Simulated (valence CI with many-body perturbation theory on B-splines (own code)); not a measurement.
# Eu²³⁺: what the settings do

Computed by relativistic CI+MBPT: four valence electrons over a frozen Dirac-Fock core [Kr], a basis of 6 s, 6 p, 5 d, 5 f, 1 g functions for each j, with the one-electron correlation potential Σ1 (screened to all orders), the two-electron term Σ2, the three-electron term Σ3, Breit, model QED; selected single and double excitations, second order for the rest, scaled by the run's own slope (own B-spline code, finite nucleus).

No measured levels were compared; by estimate terms of the open shell hold to 2 to 4 % of their energy, and close levels can change places. Only levels of the ground parity were solved; by the run's estimate the other parity begins above the list, which can be wrong where configurations are misplaced.

The reference run has the lowest level (4d3/2^4) J=0 and an ionisation energy of 756.350 eV. Its largest variational space holds 9454 state functions.

Levels are named by their leading jj configuration (3d3/2^4 stands for four electrons in 3d with j = 3/2), which in mixed levels can hold well under half, so a name can repeat and another be missing. Letters in brackets count levels of one name in rising energy.

Changed runs:
A. cutoff of virtual states (hartree) 7938 → 2400
B. correlating orbitals by l 3 3 3 3 1 → 4 4 3 0 0; core polarisation of operators on → off
C. Breit term on → off
D. scale of Σ1 1 → 0 (bad on purpose)

Excitation energies of the reference run in cm⁻¹, and shifts in cm⁻¹:

```csv
Level,Reference,A,B,C,D
(4d3/2^3 4d5/2) J=1,35585,-4.8,-359,+1333,-459
(4d3/2^3 4d5/2) J=2,56574,-6.4,-296,+1913,-618
(4d3/2^3 4d5/2) J=4,65409,-5.0,+183,+1817,-499
(4d3/2^3 4d5/2) J=3,67205,-6.4,-87,+2004,-623
(4d3/2^2 4d5/2^2) J=0,96252,-9.0,-77,+2407,-859
(4d3/2^2 4d5/2^2) J=4 [a],100860,-9.4,-84,+2965,-921
(4d3/2^2 4d5/2^2) J=3 [a],107900,-8.6,+308,+2536,-842
(4d3/2^2 4d5/2^2) J=2 [a],108460,-7.8,+635,+2227,-757
(4d3/2^2 4d5/2^2) J=5,117316,-9.2,+322,+3126,-925
(4d3/2^2 4d5/2^2) J=1,121810,-10,+505,+2722,-928
(4d3/2^2 4d5/2^2) J=6,125038,-9.3,+433,+3456,-949
(4d3/2^2 4d5/2^2) J=4 [b],133944,-10,+581,+3131,-951
Ionisation energy (eV),756.350,-0.0042,-0.134,+0.355,-2.475
```

Cost: 5 timed runs behind this took 28 to 42 s of wall time each (median 38 s), on one thread of Arm Neoverse V2. The hosts were shared, so the times are rough.
